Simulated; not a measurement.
Species: Lr V. Configuration: [Rn] 5f13 (the NIST ground configuration).

Method: Dirac Kohn-Sham, BLYP, spin-unpolarised, spherical densities, finite nucleus; open shells fill j = l - 1/2 first; Fermi nuclear charge, rms radius 5.95 fm (estimated from 0.836 A^(1/3) + 0.57 fm); computed with a radial shooting solver on a logarithmic mesh with Libxc functionals.

Energy parts (eV):
total: -1026545.55
kinetic: 1351089.70
electron-nucleus: -2733353.01
Hartree: 371894.55
exchange-correlation: -16176.80

Orbitals (lengths in bohr, moments of r in powers of bohr; r(max) is where P^2 peaks):
orbital  occ.  eigenvalue (eV)   <1/r>    r(max)       <r^4>  small-component weight
1s1/2       2        -153306.7   152.6  0.006496   1.047e-07                1.67e-01
2s1/2       2        -29985.23   39.72   0.04045  0.00001331                4.03e-02
2p1/2       2        -29088.87   39.88   0.02771   7.269e-06                4.06e-02
2p3/2       4        -22257.37   26.01   0.03820  0.00001720                3.25e-02
3s1/2       2        -7862.753   14.21    0.1151   0.0004737                1.40e-02
3p1/2       2        -7438.643   14.16    0.1056   0.0003908                1.41e-02
3p3/2       4        -5818.933   10.47    0.1261   0.0007286                1.16e-02
3d3/2       4        -5152.451   10.38   0.09606   0.0004474                1.15e-02
3d5/2       6        -4848.867   9.735    0.1013   0.0005292                1.10e-02
4s1/2       2        -2160.545   6.092    0.2550    0.009121                5.32e-03
4p1/2       2        -1960.028   5.993    0.2498    0.008986                5.23e-03
4p3/2       4        -1514.519   4.732    0.2882     0.01552                4.30e-03
4d3/2       4        -1199.046   4.562    0.2745     0.01527                4.08e-03
4d5/2       6        -1121.427   4.334    0.2850     0.01758                3.87e-03
4f5/2       6        -705.7195   4.103    0.2364     0.01574                3.53e-03
4f7/2       8        -683.7791   4.018    0.2408     0.01682                3.44e-03
5s1/2       2        -538.9302   2.782    0.5155      0.1439                1.89e-03
5p1/2       2        -454.1702   2.673    0.5241      0.1635                1.79e-03
5p3/2       4        -335.5427   2.185    0.5996      0.2864                1.43e-03
5d3/2       4        -211.5948   1.969    0.6303      0.4247                1.20e-03
5d5/2       6        -194.1810   1.875    0.6534      0.4985                1.12e-03
6s1/2       2        -112.2468   1.172     1.068       3.223                4.77e-04
6p1/2       2         -85.7462   1.055     1.146       4.811                3.94e-04
6p3/2       4         -65.8061  0.8531     1.353       9.654                2.77e-04
5f5/2       6         -55.9233   1.401    0.7517       2.132                6.65e-04
5f7/2       7         -53.1275   1.361    0.7675       2.421                6.34e-04

The highest occupied level is 5f7/2 at -53.128 eV. The electron density at the nucleus is 1.575e+07 e/bohr^3. Summed over all electrons, <r^2> = 43.32 bohr^2, which gives a Langevin (diamagnetic) susceptibility term of -34.3 x 10^-6 cm^3/mol.

The run behind this took 0.18 s on one thread (processor not recorded).
